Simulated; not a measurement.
Here is a job for the program.
Input:
```yaml
crystal:
  periodic: [false, false, false]
  atoms:
    - {symbol: C, position_ang: [-0.00000000, -0.00000000, -0.47996454]}
    - {symbol: C, position_ang: [0.00000000, 0.00000000, 0.74605881]}
    - {symbol: H, position_ang: [-0.00000000, -0.00000000, -1.59656562]}
basis:
  gaussian:
    orbitals: cc-pVTZ
hamiltonian:
  xc: b3lyp
total_charge: -1
```

### Question
Predict the number of basis functions from B3LYP/cc-pVTZ.

### Answer
74

### Question
Give the total energy at the level B3LYP/cc-pVTZ.

### Answer
-76.7393 Eh

The acetylide anion is well bound, but cc-pVTZ has no diffuse functions, so its energy comes out somewhat too high for this functional.
